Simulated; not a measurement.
Reactions of GeH₆SSi (`S[SiH2][GeH3]`).

Program: an electronic-structure code. Geometries: PBE0-D4/def2-TZVP. ΔE: electronic, gas phase. CCSD(T)/CBS adds triple-zeta CCSD(T) − MP2 to the extrapolated MP2 energy (def2 sets, frozen cores). This one scheme is used for every species. Double bonds are as drawn, so ΔE can hold a change between cis and trans. DFT in def2-TZVPP. def2 core potentials past Kr. For Br, Ga, Ge, In, Se outer-core shells are correlated without core-valence functions, which leaves a few kJ/mol of doubt a bond. Scalar relativity is left out up to krypton. Each species was taken in one conformer, which may not be the lowest.

| reaction | ωB97M-V (kJ/mol) | PBE0-D4 (kJ/mol) | PBE-D4 (kJ/mol) | ωB97X-V (kJ/mol) |
| --- | --- | --- | --- | --- |
| `S[SiH2][GeH3]` + `OPO` → `O[P](O)[GeH3]` + `[SiH3]S` | 13 | 16 | 12 | 14 |
| `S[SiH2][GeH3]` + `C#[C][In]([F])[Cl]` → `[F][In]([Cl])[GeH3]` + `C#C[SiH2]S` | -71 | -71 | -73 | -66 |
| `S[SiH2][GeH3]` + `[SiH3][GeH2][SiH2][GeH2][GeH3]` → `[GeH3][SiH2][GeH2][SiH2][GeH2][GeH3]` + `[SiH3]S` | -8 | -8 | -7 | -8 |
| `S[SiH2][GeH3]` + H₂Se → `S[SiH2][SeH]` + GeH₄ | -48 | -44 | -41 | -46 |
| `S[SiH2][GeH3]` + `[OH][GeH]([OH])[GeH3]` → `[OH][GeH]([GeH3])[GeH3]` + `O[SiH2]S` | -78 | -73 | -70 | -73 |
| `S[SiH2][GeH3]` + `O[SiH2]O` → `O[SiH2]O[SiH2]S` + GeH₄ | -106 | -91 | -84 | -104 |
| `S[SiH2][GeH3]` + `[NH2][GeH3]` → `[GeH3][NH][GeH3]` + `[SiH3]S` | 12 | 23 | 28 | 10 |
| `S[SiH2][GeH3]` + `F/C=C\S` → `F/C=[CH]/[GeH3]` + `S[SiH2]S` | -79 | -68 | -61 | -76 |
| `S[SiH2][GeH3]` + `C[O][Ga]([SH])[Br]` → `CO[SiH2][GeH3]` + `[SH][Ga]([SH])[Br]` | -64 | -61 | -56 | -60 |
| `S[SiH2][GeH3]` + `C=N` → `C=N[SiH2][GeH3]` + H₂S | 23 | 28 | 28 | 23 |

(1) Give the CCSD(T)/CBS values in the same order. (Best estimate.)

Largest T1 diagnostic: 0.015, for `C#[C][In]([F])[Cl]`.

## Answers

(1) The program gave: 16, -69, -9, -48, -77, -102, 11, -80, -61, 24 kJ/mol.

Wall-clock times of runs on species here (3 to 20 atoms): PBE-D4/def2-TZVPP single point (28 runs), 0.2 to 15 s each on 2 to 6 threads, plus one NVIDIA H100 GPU for 2 of the runs; PBE0-D4/def2-TZVP vibrational analysis (21 runs), 2.9 s to 5.7 min each on 2 to 4 threads, plus one NVIDIA H100 GPU for one of the runs. They ran on various AMD EPYC, Arm Neoverse and Intel Xeon processors (where recorded). Some hosts and some GPUs were shared, so the times are rough. The program was a development build.
